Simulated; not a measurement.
Ideal-gas functions of BBrH$_{4}$O$_{2}$Si, SMILES `OB(Br)O[SiH3]` at 298.15 K and 1 bar, from a frequency run at PBE0-D4/def2-TZVP.

Molar mass 154.83 g/mol, point group Cs (symmetry number 1), electronic degeneracy 1, moments of inertia 144.495, 326.08, 464.61 u Å². Harmonic wavenumbers (cm⁻¹, unscaled): 77, 86, 105, 306, 346, 500, 543, 563, 721, 727, 821, 948, 955, 967, 1052, 1231, 1509, 2245, 2251, 2262, 3905.

Use S(trans) = R[1.5 ln M + 2.5 ln T − 1.1517]; rotational temperatures θ = 24.2544 K / I; S(rot) = R[ln(√π/σ · √(T³/θAθBθC)) + 1.5]; for each mode x = 1.438777 ν̃/T, S = R[x/(eˣ − 1) − ln(1 − e⁻ˣ)] and H = RT x/(eˣ − 1); 1 cm⁻¹ = 0.0119627 kJ/mol; R = 8.31446 J/(mol·K).

**Question.** By hand: the entropy, in J/(mol·K).

**Answer.** Translation 171.7. Rotation: θ = 0.1679, 0.0744, 0.0522 K, giving 118.8. Vibration, mode by mode: 16.59, 15.69, 14.06, 5.79, 4.96, 2.75, 2.34, 2.17, 1.18, 1.15, 0.80, 0.48, 0.47, 0.45, 0.32, 0.15, 0.05, 0.00, 0.00, 0.00, 0.00, in all 69.4. Electronic 0.0. Sum 359.9 J/(mol·K).

**Question.** By hand: H − E and G − E in kJ/mol, counted from the electronic energy.

**Answer.** Zero-point energy ½ × 22120 × 0.0119627 = 132.3; thermal vibration 10.8; translation, rotation and pV give 4 RT = 9.9. H − E = 153.0 kJ/mol, and G − E = 153.0 − 298.15 × 359.9/1000 = 45.7 kJ/mol.

Vibration gives 19 % of the entropy, 46.3 J/(mol·K) of it from the modes under 150 cm⁻¹: soft modes count most, and the harmonic formula is weakest for them. The sum counts one conformer and one mirror image; others add a mixing term.

Wall-clock times of runs on this molecule (9 atoms): PBE0-D4/def2-TZVP relaxation, 32 s; PBE0-D4/def2-TZVP vibrational analysis, 67 s. They ran on one NVIDIA H100 GPU, with 2 threads of AMD EPYC 7R13. The hosts and some GPUs were shared, and the program was a development build.
